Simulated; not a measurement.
Species: CH₂Br, charge 0, doublet. CH2Br (SMILES [CH2]Br, doublet).
B3LYP-D3(BJ)/def2-TZVP minimum from the program:
```
C
H 1 1.0763
H 1 1.0763 2 124.53
Br 1 1.8555 2 117.73 3 180.00
```
Charge 0, spin multiplicity 2.

Quantity: atomisation energy (electronic, to ground-state atoms), in kcal/mol. UHF or UKS for unpaired electrons; spin-orbit terms are left out. Cores are frozen in correlated methods (noble-gas shells, and filled d and f shells in the p block). No relativity. CBS(X,Y): correlation extrapolated as X^-3, Hartree-Fock from the larger set (Q,5: extrapolated as (X+1)exp(-9√X)). A bracket is a step between two methods taken in the basis named. Double hybrids freeze cores in their MP2 part. Where a partner has so few electrons that a lower coupled-cluster level is exact, that level stands in. Spin-orbit terms, left out, reach several kcal/mol for Br and I, and more for heavier atoms.

CCSD(T)/CBS(cc-pVQZ,cc-pV5Z) + [CCSDT(Q) - CCSD(T)]/cc-pVTZ + [CCSDTQ - CCSDT(Q)]/cc-pVDZ gives 275.7 kcal/mol.

Problem. What does PBE/def2-TZVPD give here, and how do the other levels compare?

Solution. PBE gives 284.8 kcal/mol, 9.1 kcal/mol above it. Differences of the others: r2SCAN/def2-TZVPD 6.1; PBE0/def2-TZVPD 4.0; B2PLYP/def2-TZVPD -3.1; CCSD(T)/CBS(cc-pVQZ,cc-pV5Z) -0.2 kcal/mol. Nearer than PBE: r2SCAN/def2-TZVPD, PBE0/def2-TZVPD, B2PLYP/def2-TZVPD, CCSD(T)/CBS(cc-pVQZ,cc-pV5Z).
